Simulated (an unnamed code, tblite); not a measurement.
Removing and adding an electron: fac-La(sacac)3 (C15H21LaO3S3). The state is a singlet with charge 0. Geometry: PBE-D4/def2-SVP. The unnamed code, gas phase; energy differences of separate SCF runs; the oxidised species was run as a doublet alone; the reduced species was run as a doublet alone.

```xyz
43

La    0.073    0.001    0.156
S    -2.544    0.848   -0.899
C    -3.750    1.056    0.299
C    -5.125    1.361   -0.258
C    -3.630    0.989    1.699
C    -2.477    0.751    2.487
C    -2.590    0.788    3.994
O    -1.311    0.510    2.016
H    -5.863    1.583    0.537
H    -5.075    2.219   -0.958
H    -5.490    0.498   -0.853
H    -4.555    1.173    2.268
H    -3.621    0.970    4.347
H    -1.924    1.583    4.390
H    -2.221   -0.170    4.414
S     0.738    1.160   -2.470
C     1.843    2.467   -2.402
C     2.079    3.144   -3.736
C     2.548    2.976   -1.295
C     2.544    2.528    0.049
C     3.441    3.209    1.058
O     1.830    1.563    0.493
H     2.867    3.921   -3.681
H     2.359    2.395   -4.504
H     1.139    3.614   -4.091
H     3.219    3.824   -1.503
H     4.020    4.047    0.628
H     4.143    2.462    1.484
H     2.827    3.582    1.903
S    -0.626   -2.145   -1.736
C     0.206   -3.618   -1.467
C    -0.059   -4.675   -2.518
C     1.075   -3.966   -0.416
C     1.477   -3.197    0.704
C     2.386   -3.818    1.740
O     1.117   -1.988    0.923
H     0.410   -5.647   -2.266
H    -1.150   -4.820   -2.653
H     0.331   -4.335   -3.500
H     1.483   -4.988   -0.451
H     2.676   -4.856    1.496
H     1.879   -3.803    2.727
H     3.299   -3.197    1.846
```

In the def2 sets La takes a core potential; there is no spin–orbit coupling. The xTB rows come from tblite. Correlated methods freeze 33 core orbitals; core or outer-core shells of La are correlated, in sets that lack core-valence functions. Single mean-field runs in def2-TZVP are fitted with def2-universal-jkfit.

| level | −HOMO (eV) | vertical IE (eV) | −LUMO (eV) | vertical EA (eV) | HOMO–LUMO gap (eV) | IE − EA (eV) | remarks |
| --- | --- | --- | --- | --- | --- | --- | --- |
| GFN1-xTB | 10.17 | 12.02 | 9.60 | 7.00 | 0.58 | 5.02 | – |
| GFN2-xTB | 9.55 | 11.40 | 8.48 | 6.44 | 1.07 | 4.95 | – |
| PBE-D4/def2-TZVP | 5.15 | 6.87 | 2.78 | – | 2.37 | – | – |
| PBE0-D4/def2-TZVP | 6.04 | 7.20 | 2.01 | 0.96 | 4.02 | 6.24 | HOMO above zero (-1 doublet) |
| B2PLYP/def2-TZVP | – | 7.23 | – | 0.54 | – | 6.69 | test for broken spin undecided (singlet) |

Relaxing the reduced species (PBE-D4/def2-SVP) changes its energy by -0.06 eV at PBE0-D4/def2-TZVP, so the adiabatic electron affinity to this nearest minimum is 1.02 eV.  Run but left out: PBE-D4/def2-TZVP (charge -1 doublet: an occupied level 0.07 eV above an empty one).   A HOMO above zero means that the electron is unbound at that level or that self-interaction error raises the level; the energy of removing that electron tells which. Raw xTB energy differences between charge states are shifted by several eV; the methods need an empirical correction for them. Sets without diffuse functions give affinities that are too small.

Run times (inputs of 43 atoms), on AMD EPYC 7R13, for example: PBE-D4/def2-TZVP single point in the unnamed code (2 runs), 8 to 23 s each on one NVIDIA H100 GPU, with 2 threads; PBE0-D4/def2-TZVP single point in the unnamed code (4 runs), 5.5 to 43 s each on one NVIDIA H100 GPU, with 2 threads. The times give a sense of scale, and aren't a controlled comparison. The hosts and some GPUs were shared, so the times are rough. The unnamed code was a development build.
